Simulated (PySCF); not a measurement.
**A failing input for SbAt**

```python
from pyscf import gto, scf, mp

mol = gto.M(
    atom='Sb 0 0 0; At 0 0 2.929',
    basis='sbkjc',
    ecp={'Sb': 'sbkjc', 'At': 'sbkjc'},
    charge=0,
    spin=2,
    verbose=4,
)
mf = scf.UHF(mol)
mf.kernel()
mp.MP2(mf, frozen=136).kernel()
mf.dip_moment()
print('orbital energies (hartree):', [e[max(0, n-3):n+3].round(4) for e, n in zip(mf.mo_energy, mol.nelec)])
```

```bash
$ OMP_NUM_THREADS=1 python input.py
```

The log, shortened:

```
[earlier lines left out]
frozen orbitals 136
Traceback (most recent call last):
  File "input.py", line 13, in <module>
    mp.MP2(mf, frozen=136).kernel()
  File "pyscf/mp/mp2.py", line 634, in kernel
    eris = self.ao2mo(mo_coeff)
           ^^^^^^^^^^^^^^^^^^^^
  File "pyscf/mp/ump2.py", line 474, in ao2mo
    return _make_eris(self, mo_coeff, verbose=self.verbose)
           ^^^^^^^^^^^^^^^^^^^^^^^^^^^^^^^^^^^^^^^^^^^^^^^^
  File "pyscf/mp/ump2.py", line 574, in _make_eris
    eris.ovov = ao2mo.general(mp._scf._eri, (orboa,orbva,orboa,orbva))
                ^^^^^^^^^^^^^^^^^^^^^^^^^^^^^^^^^^^^^^^^^^^^^^^^^^^^^^
  File "pyscf/ao2mo/__init__.py", line 304, in general
    return incore.general(eri_or_mol, mo_coeffs, *args, **kwargs)
           ^^^^^^^^^^^^^^^^^^^^^^^^^^^^^^^^^^^^^^^^^^^^^^^^^^^^^^
  File "pyscf/ao2mo/incore.py", line 134, in general
    eri1 = half_e1(eri_ao, mo_coeffs, compact)
           ^^^^^^^^^^^^^^^^^^^^^^^^^^^^^^^^^^^
  File "pyscf/ao2mo/incore.py", line 197, in half_e1
    ijmosym, nij_pair, moij, ijshape = _conc_mos(mo_coeffs[0], mo_coeffs[1], compact)
                                       ^^^^^^^^^^^^^^^^^^^^^^^^^^^^^^^^^^^^^^^^^^^^^^
  File "pyscf/ao2mo/incore.py", line 249, in _conc_mos
    if compact and iden_coeffs(moi, moj):
                   ^^^^^^^^^^^^^^^^^^^^^
  File "pyscf/ao2mo/incore.py", line 241, in iden_coeffs
    (mo1.shape==mo2.shape and abs(mo1-mo2).max() < 1e-13))
                              ^^^^^^^^^^^^^^^^^^
  File "numpy/_core/_methods.py", line 41, in _amax
    return umr_maximum(a, axis, None, out, keepdims, initial, where)
           ^^^^^^^^^^^^^^^^^^^^^^^^^^^^^^^^^^^^^^^^^^^^^^^^^^^^^^^^^
ValueError: zero-size array to reduction operation maximum which has no identity
```

**Question.** Which setting is at fault, why, and what does a mended input give?

**Answer.** The frozen orbitals (136): freezing this many orbitals leaves no occupied orbital to correlate. With this edit
```diff
- mp.MP2(mf, frozen=136).kernel()
+ mp.MP2(mf).kernel()
```
the run finishes: E(SCF) = -16.225573 Eh, 11 cycles, E(MP2) − E(SCF) = -0.02891 Eh, ⟨S²⟩ = 2.107, μz(SCF) = -2.63 D.

The bond length is a typed value, not an optimised one. No search for the lowest solution was made.

Cost: two timed runs behind this (inputs of 2 atoms; 1 unconverged or failed) lasted 0.84 s of wall time each, on one thread of Arm Neoverse V1. The hosts were shared with other jobs.
